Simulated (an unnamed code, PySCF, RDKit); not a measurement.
Pair of molecules: H2 (SMILES [H][H]) (first 2 atoms) with C3H6O (SMILES CC(C)=O); geometry from B3LYP-D3(BJ)/def2-TZVP, rigid monomers moved along the line of their centres of mass till H2···O6 is 2.33 Å.
(charge 0, multiplicity 1):
| atom | x (Å) | y (Å) | z (Å) |
|---|---|---|---|
| H | -0.3482 | -0.2317 | -0.3703 |
| H | -0.2552 | -0.4321 | 0.3424 |
| C | 0.4370 | -0.3054 | 4.8886 |
| C | 0.2474 | -0.0064 | 3.4183 |
| C | 0.3094 | 1.4494 | 3.0139 |
| O | 0.0560 | -0.8862 | 2.6107 |
| H | 1.4284 | 0.0238 | 5.2106 |
| H | -0.2904 | 0.2495 | 5.4862 |
| H | 0.3290 | -1.3720 | 5.0703 |
| H | 0.2113 | 1.5455 | 1.9355 |
| H | -0.4927 | 2.0057 | 3.5060 |
| H | 1.2512 | 1.8953 | 3.3429 |

Monomers are frozen at their geometry in the pair; levels with a basis set take the counterpoise correction. Rows marked so take none. RDKit's UFF carries no charges.

Correlated levels freeze the cores. Rows in STO-3G carry no dispersion term and start afresh at each structure.

Codes used: unnamed code (Gaussian orbitals); PySCF for STO-3G rows; RDKit for the force fields. Values without a source in brackets are computed.

### Question
Predict the interaction energy from UFF.

### Answer
1.0 kcal/mol

The unnamed code is a first-principles code.
